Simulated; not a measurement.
The gradient vanishes at this geometry of C2H7F2Si2 (charge +1).

```xyz
13

F      1.4443    -1.7510     0.7824
Si     0.9345    -0.5420    -0.0540
C      2.1181     0.9128    -0.1025
C     -0.7137    -0.6171    -0.7365
F      3.2063     0.6665     0.6916
Si    -2.1054    -0.0882     0.5412
H      2.4333     1.0938    -1.1386
H      1.5889     1.8123     0.2403
H     -0.9513    -1.6376    -1.0529
H     -0.7922     0.0655    -1.5888
H     -1.7258     1.2494     1.0378
H     -2.0873    -1.0885     1.6220
H     -3.3499    -0.0760    -0.2421
```
Charge +1, spin multiplicity 1.

Minimum or saddle, according to B3LYP (VWN5)-D3(BJ)/def2-TZVP, restricted?

Minimum. Harmonic wavenumbers (cm⁻¹): 43, 48, 69, 100, 134, 236 (the lowest ones). The finite-difference Hessian keeps the D3 coordination weights fixed. Another start of this set ends 66.5 kcal/mol lower at this level (F[Si@@H]1CC[SiH2][F+]1; C1).
